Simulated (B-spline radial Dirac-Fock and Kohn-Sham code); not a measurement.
# Core and valence levels of U⁵⁹⁺

System: U⁵⁹⁺, [Ar] 3d10 4s2 4p3; nuclear rms radius 5.8571 fm (A = 238).

These are calculated numbers from a B-spline atomic structure program; the model is ΔSCF Dirac-Fock with Breit, self-energy and vacuum polarisation, finite nucleus, configuration average. The model has no electron correlation. Energies are counted from the vacuum level. Not every subshell is listed.

All terms are in eV, carry their sign (relaxation lowers the binding energy) and add up to the binding energy; ⟨r⟩ is the mean radius of the orbital in the initial state.

```csv
subshell,−ε (Koopmans),relaxation,Gaunt,retardation,self-energy,vacuum polarisation,binding energy,⟨r⟩ (bohr)
K (1s),119950.0,-62.35,-532.27,51.31,-341.39,85.16,119150.5,0.014
L1 (2s),25396.8,-23.40,-66.26,5.27,-56.01,13.45,25269.8,0.056
L3 (2p3/2),20753.4,-23.25,-70.22,16.49,-5.21,-0.40,20670.8,0.056
M1 (3s),8911.5,-4.70,-14.94,1.34,-13.66,3.26,8882.8,0.145
M3 (3p3/2),7626.6,-4.35,-15.25,3.72,-1.49,-0.13,7609.1,0.153
M4 (3d3/2),7089.0,-6.06,-11.35,1.18,0.80,-0.14,7073.4,0.132
M5 (3d5/2),6899.2,-5.49,-8.30,1.29,0.32,-0.13,6886.9,0.137
N1 (4s),4301.2,-0.54,-5.20,0.58,-4.59,1.10,4292.6,0.288
"N2,3 (4p)",3938.7,-0.52,-6.14,1.21,-0.52,0.02,3932.7,0.307
```

For the deepest level, K (1s), the Breit terms make up -0.404 % of the binding energy, QED -0.215 % and orbital relaxation -0.052 %.

Spin-orbit splittings: 3d 186.5 eV.

Going to the tabulated ground configuration of the next ion removes an electron from N2,3 (4p), computed at 3932.7 eV. NIST lists 3827 ± 7 eV as the ionisation energy of this species (theoretical), -105.73 eV from the computed value. Where a p, d or f shell is open in either ion the computed value averages over both j values and all terms, while the table refers to the lowest levels; that difference holds spin-orbit splitting (largest in heavy or highly charged ions), term energies where several electrons share open shells, and correlation, and it can reach 10 % or more.
